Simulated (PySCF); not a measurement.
Compound: C2H7FOSi2.
Numbering: `[F:1]/[CH:2]=[CH:3]/[SiH2:4][O:5][SiH3:6]` (hydrogens: H7 on C2; H8 on C3; H9, H10 on Si4; H11, H12, H13 on Si6)

The calculation used PBE0-D3(BJ)/def2-SVP geometry optimisation, gas phase in PySCF 2.14.0.

**Question.** List the bond lengths, angles and torsions at this level.

**Answer.** 
| bond | length (pm) |
| --- | --- |
| F1–C2 | 132.7 |
| C2=C3 | 133.2 |
| C3–Si4 | 185.4 |
| Si4–O5 | 166.2 |
| O5–Si6 | 165.8 |
| C2–H7 | 109.5 |
| C3–H8 | 109.6 |
| Si4–H9, Si4–H10 | 149.4 |
| Si6–H11, Si6–H12, Si6–H13 | 149.3 |

Bonds in one row agree within 1 pm and their mean is given. A selection of angles:
| angle | degrees |
| --- | --- |
| F1–C2–C3 | 123.2 |
| F1–C2–H7 | 112.2 |
| C3–C2–H7 | 124.6 |
| C2–C3–Si4 | 121.2 |
| C2–C3–H8 | 117.6 |
| Si4–C3–H8 | 121.2 |
| C3–Si4–O5 | 107.7 |
| C3–Si4–H9 | 110.9 |
| O5–Si4–H9 | 109.3 |
| H9–Si4–H10 | 108.1 |
| Si4–O5–Si6 | 145.3 |
| O5–Si6–H11 | 110.6 |
| O5–Si6–H12 | 108.3 |
| O5–Si6–H13 | 110.1 |
| H11–Si6–H12 | 109.6 |

Dihedral angles: F1–C2–C3–Si4 180° (antiperiplanar); C2–C3–Si4–O5 2° (synperiplanar); C3–Si4–O5–Si6 133° (anticlinal). The mirror-image conformer, all signs reversed, is as good.

Of the pairs four or more bonds apart, O5···H7 is among the closest relative to their van der Waals radii: 2.66 Å, 98 % of the sum of Bondi's values. Si6 (oxygen-bound silicon) is tetrahedral (angles from 108.3° to 110.6°). Si4 (oxygen-bound silicon) is tetrahedral (angles from 107.7° to 110.9°).

Point group: C1 (no symmetry element, even within 0.4 Å). PBE0-D3(BJ)/def2-SVP frequencies: not computed here. The numbers are those of one conformer.

The run took 1.8 min wall on one thread of an Arm Neoverse V2, shared host with 96 logical CPUs at a one-minute load of 33, and the process peaked at 0.53 GiB of memory. That covers the optimisation of the geometry.
